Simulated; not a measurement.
Es XLV, 55 electrons, occupied as [Kr] 4d10 4f9. Calculated with a radial shooting solver on a logarithmic mesh with Libxc functionals: scalar-relativistic Kohn-Sham, PBE, spin-polarised, spherical densities, finite nucleus; open shells are filled with parallel spins first (spin-orbit coupling, left out, can overturn this in heavy ions); Fermi nuclear charge, rms radius 5.85 fm (estimated from 0.836 A^(1/3) + 0.57 fm).

Radial electron density D(r) = 4 pi r^2 rho(r):

r (bohr),D(r) (e/bohr),spin D(r)
0.0007472,22.91,-0.000279
0.0009653,31.36,-0.000378
0.001237,41.94,-0.000499
0.001598,55.65,-0.000650
0.002064,72.22,-0.000826
0.002666,91.12,-0.00102
0.003444,110.9,-0.00120
0.004413,128.6,-0.00136
0.005701,141.8,-0.00152
0.007364,146.6,-0.00175
0.009513,141.9,-0.00226
0.01229,131.9,-0.00348
0.01575,127.0,-0.00571
0.02034,138.5,-0.00891
0.02628,167.6,-0.0109
0.03394,194.6,-0.00452
0.04384,192.8,0.0320
0.05618,167.1,0.170
0.07258,158.2,0.679
0.09375,182.7,2.24
0.1211,182.1,5.96
0.1564,131.9,12.3
0.2021,108.8,18.7
0.259,122.1,20.0
0.3345,94.30,13.9
0.4321,36.42,5.63
0.5582,6.234,1.15
0.721,0.4071,0.0964
0.9239,0.009338,0.00287

D(r) has 4 maxima, at r = 0.00736, 0.0380, 0.107, 0.263 bohr, and minima at 0.0154, 0.0675, 0.196 bohr, inside which lie 1.82, 10.77, 30.39 electrons.

The calculation behind this took 0.23 s on one thread (processor not recorded).
